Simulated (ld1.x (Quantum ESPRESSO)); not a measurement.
Building the ultrasoft potential for Cl (Wu–Cohen, non-relativistic).

Input for ld1.x (Quantum ESPRESSO) 7.5:

```
&input
   title='Cl', zed=17., rel=0, dft='WC', iswitch=3,
   config='[Ne] 3s2 3p4 3d-2',
   nld=3, rlderiv=1.20, eminld=-4.0, emaxld=5.0, deld=0.02
 /
 &inputp
   pseudotype=3, tm=.true., lloc=-1, rcloc=1.10,
   nlcc=.false.,
   which_augfun='PSQ', rmatch_augfun=0.80,
   file_pseudopw='Cl.UPF', file_wfcaegen='ae.wfc', file_wfcncgen='nc.wfc', file_beta='beta', file_chi='chi', file_wfcusgen='us.wfc'
 /
6
3S  1  0   2.00   0.00  0.95  1.10  0.0
3S  1  0   0.00   1.45  0.95  1.10  0.0
3P  2  1   4.00   0.00  0.85  1.05  0.0
3P  2  1   0.00   0.05  0.85  1.05  0.0
3D  3  2  -2.00   0.05  0.75  0.85  0.0
3D  3  2  -2.00   1.80  0.75  0.85  0.0
 &test
   configts(1)='3s2 3p4'
 /
```

Command:

```bash
ld1.x < Cl.in > Cl.out
```

Output (shortened: banner, matrices, multipoles, cross overlaps and the repeated all-electron block are left out):

```
Program LD1 v.7.5
     --------------------------- All-electron run ----------------------------

     Cl

     atomic number is 17.00
     dft =WC   lsd =0 sic =0 latt =0  beta=0.20 tr2=1.0E-14
     Exchange-correlation= WC
                           (   1   4  11   4   0   0   0)
     mesh =1157 r(mesh) = 101.16842 a.u. xmin = -7.00 dx = 0.01250
     1 Ry =  13.60569312 eV

     n l     nl                  e(Ry)          e(Ha)          e(eV)
     1 0     1S 1( 2.00)      -202.2752      -101.1376     -2752.0943
     2 0     2S 1( 2.00)       -19.3649        -9.6824      -263.4725
     2 1     2P 1( 6.00)       -15.0249        -7.5124      -204.4237
     3 0     3S 1( 2.00)        -2.3419        -1.1710       -31.8633
     3 1     3P 1( 4.00)        -1.4272        -0.7136       -19.4182

     final scf error:  6.7E-15 reached in  22 iterations

     Etot =    -918.354424 Ry,    -459.177212 Ha,  -12494.848477 eV

     Ekin =     917.276557 Ry,     458.638278 Ha,   12480.183340 eV
     Encl =   -2171.988228 Ry,   -1085.994114 Ha,  -29551.405291 eV
     Eh   =     391.001786 Ry,     195.500893 Ha,    5319.850315 eV
     Exc  =     -54.644540 Ry,     -27.322270 Ha,    -743.476842 eV

     normalization and overlap integrals

     s(1S/1S) =  1.000000  <r> =   0.0915  <r2> =    0.0112  r(max) =   0.0603
     s(2S/2S) =  1.000000  <r> =   0.4467  <r2> =    0.2371  r(max) =   0.3649
     s(2P/2P) =  1.000000  <r> =   0.4075  <r2> =    0.2069  r(max) =   0.3025
     s(3S/3S) =  1.000000  <r> =   1.4948  <r2> =    2.5823  r(max) =   1.2735
     s(3P/3P) =  1.000000  <r> =   1.7036  <r2> =    3.4271  r(max) =   1.3900

     ------------------------ End of All-electron run ------------------------

     --------------------- Generating US pseudopotential ---------------------

      Generating local potential from pseudized AE potential:
      Matching radius rcloc =   1.1000

      Local pseudo, rcloc= 1.096 Estimated cut-off energy=    19.70 Ry
      Wfc-us  3S rcutus= 1.096  Estimated cut-off energy=    34.84 Ry
      Wfc-us  3S rcutus= 1.096  Estimated cut-off energy=    40.04 Ry
      Wfc-us  3P rcutus= 1.043  Estimated cut-off energy=    64.91 Ry
      Wfc-us  3P rcutus= 1.043  Estimated cut-off energy=    66.77 Ry
      Wfc-us  3D rcutus= 0.854  Estimated cut-off energy=   146.02 Ry
      Wfc-us  3D rcutus= 0.854  Estimated cut-off energy=   148.47 Ry

     Q pseudized with Bessel functions
     Expected ecutrho=     672.5328 due to l1=  2   l2=  2

     ------------------- End of pseudopotential generation -------------------

     Computing logarithmic derivative in   1.20389
     Computing logarithmic derivative in   1.20389
     Computing the partial wave expansion
     R is outside the sphere for l=    0 j= 0.00
     R is outside the sphere for l=    0 j= 0.00
     R is outside the sphere for l=    1 j= 0.00
     R is outside the sphere for l=    1 j= 0.00
     R is outside the sphere for l=    2 j= 0.00
     R is outside the sphere for l=    2 j= 0.00

     ---------------------- Testing the pseudopotential ----------------------

     Cl

     atomic number is 17.00   valence charge is  7.00
     dft =WC   lsd =0 sic =0 latt =0  beta=0.20 tr2=1.0E-14
     mesh =1157 r(mesh) = 101.16842 xmin = -7.00 dx = 0.01250

     n l     nl             e AE (Ry)        e PS (Ry)    De AE-PS (Ry)
     1 0     3S   1( 2.00)       -2.34191       -2.34191        0.00000
     2 1     3P   1( 4.00)       -1.42721       -1.42721        0.00000

     eps = 4.5E-25  iter =  1

     Etot =    -918.354424 Ry,    -459.177212 Ha,  -12494.848477 eV
     Etotps =   -28.842544 Ry,     -14.421272 Ha,    -392.422804 eV

     Ekin =      10.074948 Ry,       5.037474 Ha,     137.076651 eV
     Encl =     -61.142460 Ry,     -30.571230 Ha,    -831.885554 eV
     Ehrt =      19.939914 Ry,       9.969957 Ha,     271.296345 eV
     Ecxc =      -5.025260 Ry,      -2.512630 Ha,     -68.372140 eV
     Epseu=       7.310314 Ry,       3.655157 Ha,      99.461895 eV

     ---------------------- End of pseudopotential test ----------------------
```

Note: ghost states, extra bound levels that the all-electron valence spectrum of the same l lacks: p at -48.1 eV, s at -39.7 eV. A true bound ghost makes a file unfit for plane-wave use.

Generation and configuration tests took about 0.72 s on one core of a shared server CPU.

Transferability test of the new file with ld1.x, input:

```
&input
   title='Cl', zed=17., rel=0, dft='WC', iswitch=2,
   config='[Ne] 3s2 3p4 3d-2'
 /
 &test
   file_pseudo='Cl.UPF', nconf=8,
   configts(1)='3s2 3p4',
   configts(2)='3s2 3p5',
   configts(3)='3s2 3p3',
   configts(4)='3s2 3p2',
   configts(5)='3s2 3p4.5',
   configts(6)='3s2 3p1',
   configts(7)='3s1 3p5',
   configts(8)='3s2 3p5.3'
 /
```

```bash
ld1.x < Cl.test.in > Cl.test.out
```

Pseudopotential blocks of its output, shortened (energy terms left out):

```
     ---------------------- Testing the pseudopotential ----------------------

     n l     nl             e AE (Ry)        e PS (Ry)    De AE-PS (Ry)
     1 0     3S   1( 2.00)       -2.34191       -2.34191       -0.00000
     2 1     3P   1( 4.00)       -1.42721       -1.42721       -0.00000

     eps = 3.6E-17  iter =  1

     Etot =    -918.354424 Ry,    -459.177212 Ha,  -12494.848477 eV
     Etotps =   -28.842544 Ry,     -14.421272 Ha,    -392.422803 eV

     ---------------------- End of pseudopotential test ----------------------

          ---------------------- Testing the pseudopotential ----------------------

     n l     nl             e AE (Ry)        e PS (Ry)    De AE-PS (Ry)
     1 0     3S   1( 2.00)       -1.50445       -1.50407       -0.00038
     2 1     3P   1( 5.00)       -0.63088       -0.63082       -0.00006

     eps = 1.6E-15  iter = 13

     Etot =    -919.373649 Ry,    -459.686824 Ha,  -12508.715731 eV
     Etotps =   -29.861715 Ry,     -14.930857 Ha,    -406.289324 eV
     dEtot_ae =      -1.019224 Ry
     dEtot_ps =      -1.019170 Ry,   Delta E=      -0.000054 Ry

     ---------------------- End of pseudopotential test ----------------------
```

The test run then stopped with an error in chargeps: “negative rho”.
